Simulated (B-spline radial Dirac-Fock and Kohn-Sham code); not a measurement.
The computed values come from a radial finite-basis atomic code: Dirac-Fock energy differences between relaxed states, corrected for Breit and QED terms. Free atoms and ions in their tabulated ground configurations, energies from the vacuum level.

**Question.** Order these levels by binding energy, lowest first.
A. At⁶⁺ 3p1/2
B. Sr⁺ 2s
C. Po 3p1/2
D. Cf 4s
E. S⁴⁺ 1s
F. Rh⁶⁺ 2p1/2

**Answer.** D (1825.2 eV), B (2237.8 eV), E (2548.7 eV), F (3259.3 eV), C (3857.2 eV), A (4082.6 eV).
